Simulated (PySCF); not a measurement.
Gas-phase reaction: Sn(CH₃)₄ + CH₂CF₂ = SnF₂ + 2 C₃H₇ (i-propyl)

Computed with PySCF and rigid-rotor harmonic-oscillator thermochemistry at 1 bar. † marks an energy on the PBE0/def2-TZVP geometry and frequencies. MP2 freezes the core. Open shells (unrestricted): C₃H₇ (i-propyl) (multiplicity 2); the rest are closed-shell singlets. Sn: scalar-relativistic def2 core potential, no spin-orbit coupling. MP2 isn't extrapolated to the basis-set limit; its ΔH°(298 K) is 26.1 kJ in def2-SVP and 53.8 kJ in def2-TZVPP. The harmonic model lacks anharmonicity and excited electronic states, which grow with temperature; levels with a mode under 35 cm⁻¹ are left out. Internal rotation in Sn(CH₃)₄, C₃H₇ (i-propyl) is treated as a harmonic vibration of one conformer, which makes the entropy rough.

```csv
level,"ΔE electronic, kJ","ΔH°(298 K), kJ","ΔS°(298 K), J/K","ΔG°(800 K), kJ"
M06-2X/def2-TZVP†,23,21,194,-128
MP2/def2-SVP†,28,26,194,-123
PBE/def2-TZVP†,-8,-10,194,-159
PBE0/def2-SVP†,18,16,194,-133
LDA/def2-TZVP†,70,68,194,-81
ωB97M-V/def2-TZVP†,28,26,194,-123
ωB97X-V/def2-TZVP†,19,17,194,-132
```
ΔH° is lowest at PBE/def2-TZVP† and highest at LDA/def2-TZVP†. No reference value is set beside these.
